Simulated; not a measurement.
The numbers below are computed, except where a source is named.
All-electron atom: Hf3+ in [Xe] 4f14 5d1.

Code: a radial shooting solver on a logarithmic mesh with Libxc functionals. Model: Dirac Kohn-Sham, LDA (Slater exchange, Perdew-Wang correlation), spin-unpolarised, spherical densities, finite nucleus; open shells are shared between the two j in proportion to 2j + 1; Fermi nuclear charge, rms radius 5.347 fm.

Energy parts (eV):
total: -410481.78
kinetic: 458863.23
electron-nucleus: -1020450.46
Hartree: 159263.64
exchange-correlation: -8158.19

Orbitals (lengths in bohr, moments of r in powers of bohr; <r^-3> diverges for s and p1/2; r(90%) holds 90 % of the orbital's charge):
\begin{tabular}{lrrrrrr}
orbital & occ. & eigenvalue (eV) & <r^4> & r(90%) & <r^-3> & <r^2> \\ \hline
1s1/2 & 2 & -65149.93 & 6.642e-07 & 0.0345 & - & 0.0004959 \\
2s1/2 & 2 & -11159.49 & 0.0001005 & 0.125 & - & 0.007593 \\
2p1/2 & 2 & -10665.39 & 0.00006075 & 0.110 & - & 0.005436 \\
2p3/2 & 4 & -9474.913 & 0.00008650 & 0.120 & 14840 & 0.006642 \\
3s1/2 & 2 & -2563.214 & 0.003746 & 0.306 & - & 0.04978 \\
3p1/2 & 2 & -2343.097 & 0.003319 & 0.298 & - & 0.04576 \\
3p3/2 & 4 & -2088.049 & 0.004315 & 0.318 & 3315 & 0.05244 \\
3d3/2 & 4 & -1713.181 & 0.002959 & 0.290 & 571.0 & 0.04083 \\
3d5/2 & 6 & -1657.499 & 0.003206 & 0.296 & 490.3 & 0.04266 \\
4s1/2 & 2 & -537.6129 & 0.08969 & 0.674 & - & 0.2481 \\
4p1/2 & 2 & -447.3616 & 0.09888 & 0.692 & - & 0.2569 \\
4p3/2 & 4 & -388.7787 & 0.1293 & 0.739 & 760.9 & 0.2938 \\
4d3/2 & 4 & -239.9398 & 0.1719 & 0.795 & 113.7 & 0.3248 \\
4d5/2 & 6 & -229.2107 & 0.1874 & 0.812 & 95.60 & 0.3391 \\
5s1/2 & 2 & -94.3711 & 3.057 & 1.63 & - & 1.438 \\
5p1/2 & 2 & -68.5329 & 4.842 & 1.83 & - & 1.778 \\
5p3/2 & 4 & -60.4967 & 6.624 & 1.98 & 102.6 & 2.079 \\
4f5/2 & 6 & -45.4137 & 0.8463 & 1.13 & 16.06 & 0.5720 \\
4f7/2 & 8 & -43.6612 & 0.9239 & 1.15 & 15.29 & 0.5945 \\
5d3/2 & 0.4 & -27.8297 & 29.46 & 2.89 & 7.673 & 4.193 \\
5d5/2 & 0.6 & -27.1241 & 32.21 & 2.96 & 6.363 & 4.392 \\
\end{tabular}

The highest occupied level is 5d5/2 at -27.124 eV. For comparison, the ionisation energy in NIST's Atomic Spectra Database is 33.37 eV (semi-empirical). In exact Kohn-Sham theory the highest level is minus the ionisation energy, but local and semilocal functionals leave it too shallow, through self-interaction and a potential that decays too fast; potentials with the right tail come closer.

Beside tabulated values, note that spin-unpolarised runs miss the spin-polarisation part of the exchange energy of open shells.

Run time: the calculation behind this took 0.18 s of wall time on one thread (processor not recorded).
